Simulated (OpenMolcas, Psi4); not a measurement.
**CH2NOSn: a line through the functionals**

The species is CH2NOSn (6 atoms), meant as a doublet with charge 0. SMILES: `O=C=[N][SnH2]`. Geometry: relaxed at PBE0-D4/def2-TZVP.

The vertical energy of the quartet above the doublet y, in eV, basis def2-SVP with a core potential; a is the functional's share of exact exchange. Programs: OpenMolcas 26.06, Psi4 1.11.

| functional | program | a | y (eV) |
| --- | --- | --- | --- |
| UTPSS | Psi4 | 0 | 5.76 |
| UPBE | Psi4 | 0 | 5.68 |
| UB3LYP | OpenMolcas | 0.2 | ? |
| UPBE0 | OpenMolcas | 0.25 | 6.03 |
| UBHLYP | OpenMolcas | 0.5 | 6.32 |

Question: Fit y = c + s·a to the known rows and predict UB3LYP.

Answer: 
1. Means of the 4 rows: a = 0.1875, y = 5.947.
2. Σ(Δa)² = 0.17188, Σ(Δa·Δy) = 0.20688, so the slope is 0.20688/0.17188 = 1.2036.
3. Intercept: 5.947 − (1.2036) × 0.1875 = 5.721. The largest residual of the fit is 0.042.
4. UB3LYP: 5.721 + (1.2036) × 0.2 = 5.96 eV.

The run gave 6.03 eV, so the prediction is off by -0.07 eV, more than the largest residual. The rows mix families of semi-local functionals, which the line can't see. Spin-orbit coupling is left out.

Wall-clock times with 6 atoms in the input: Psi4 (4 runs), 17 to 47 s each. They ran on one thread of AMD EPYC 7R43 (Zen 3) or Intel Xeon 6975P-C (Granite Rapids). The times give a sense of scale. The hosts were shared with other jobs, which can slow a run.
